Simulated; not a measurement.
Input (wB97M-V/def2-TZVPD):

Input:
```yaml
crystal:
  periodic: [false, false, false]
  atoms:
    - {symbol: In, position_ang: [-0.00000000, -0.00000000, -1.45502438]}
    - {symbol: I, position_ang: [0.00000000, 0.00000000, 1.34521122]}
basis:
  gaussian:
    orbitals: def2-TZVPD
hamiltonian:
  xc: {name: wB97M-V}
total_charge: -1
magnetization: {spin_polarized: true, initial_magnetization: 1}
```

Output:

```
Functional definition: wB97M-V
integrals: 0.06 GiB planned
921 factors; their error is unknown
integrals: 0.09 GiB planned
243 factors; integrals over basis functions are off by at most 4.3e-5 eV
mean field: 0.84 GiB planned
mean field evaluation 1: about -13274.7081 eV, gradient 1.2e1 eV
mean field evaluation 2: about -13275.2142 eV, gradient 1.0e1 eV
mean field evaluation 4: about -13275.5793 eV, gradient 5.9e-1 eV
mean field evaluation 8: about -13275.7607 eV, gradient 2.9e-1 eV
mean field evaluation 16: about -13275.7613 eV, gradient 2.7e-4 eV
mean field -13275.76128189 eV, -487.8752284754 hartree, gradient 3.6e-5 eV, S^2 0.753515; 2 other end points of the search recorded, 0 dependent functions left out
reference -13275.76132490 eV, -487.8752300559 hartree; 24, 23 occupied and 91, 92 virtual orbitals, 921 factors
Total energy: -13275.76132490 eV, -487.8752300559 hartree
```

This state (charge -1, doublet) is run at the relaxed geometry of the species with charge 0 and multiplicity 3.
